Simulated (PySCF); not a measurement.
## Electronic absorption of B(OCMe2)F3

B(OCMe2)F3, C3H6BF3O.
SMILES: `CC(C)=O->B(F)(F)F`

Method: PySCF, TDDFT CAM-B3LYP/def2-SVPD, vertical, gas phase, core orbitals frozen in the response. Geometry: PBE0-D3(BJ)/def2-SVP, one conformer, isolated molecule.

Question: Predict the UV-vis stick spectrum at this level.

Answer: 

| state | E (eV) | λ (nm) | f | symmetry | main configurations (H = HOMO, L = LUMO) |
| --- | --- | --- | --- | --- | --- |
| S1 | 5.30 | 233.7 | 0.0000 | – | H→L (96%) |
| S2 | 7.81 | 158.8 | 0.0050 | A′ | H-1→L (94%) |
| S3 | 8.03 | 154.4 | 0.0036 | A″ | H-4→L (50%), H-7→L (24%), H-3→L (13%) |
| S4 | 8.24 | 150.5 | 0.141 | A′ | H-2→L (94%) |
| S5 | 8.35 | 148.4 | 0.0001 | – | H-3→L (36%), H-7→L (22%), H-4→L (17%) |
| S6 | 8.49 | 146.1 | 0.0002 | – | H-3→L (48%), H-7→L (45%) |
| S7 | 8.61 | 144.0 | 0.110 | A′ | H-6→L (46%), H-5→L (45%) |
| S8 | 8.93 | 138.8 | 0.031 | A′ | H→L+1 (89%) |
| S9 | 9.01 | 137.6 | 0.059 | A′ | H-5→L (50%), H-6→L (38%), H-9→L (8%) |
| S10 | 9.21 | 134.6 | 0.0018 | – | H-8→L (68%), H-4→L (28%) |

Triplets (Tamm–Dancoff): T1 4.81 eV, H→L (95%); T2 6.04 eV, H-2→L (42%), H-5→L (32%), H-6→L (11%); T3 7.73 eV, H-4→L (47%), H-7→L (23%), H-8→L (13%); T4 7.75 eV, H-1→L (76%).

The lowest singlet comes at 234 nm (512 kJ/mol) in the ultraviolet; it is dark (f under 0.0005); its leading configuration is HOMO→LUMO (96%). The strongest level in the table is S4 at 8.24 eV (151 nm, f = 0.141). Löwdin shares by element: HOMO oxygen 46%, carbon 29% (atoms not listed hold the other 25%); LUMO carbon 58%, oxygen 27% (atoms not listed hold the other 15%). The oscillator strengths of these states sum to 0.352; summed over the whole spectrum of an exact calculation they would give the number of electrons, 64 (Thomas–Reiche–Kuhn). Of the 10 states listed, 4 reach f = 0.01 and 3 stay under 0.0005. The listed states span 3.91 eV, and the widest gap between neighbours is 2.50 eV (S1 to S2). Symmetry labels in Cs follow from the direction of the transition dipole and are given only for states with f of 0.002 or more. Only the lowest 10 singlets were computed, as vertical energies without vibronic structure.

On one thread, Intel Xeon at 2.50 GHz (x86_64), shared host, this took 2.3 min wall, 2.0 min CPU (with the writing of density and orbital grids) and 1.0 GiB of memory at its peak.
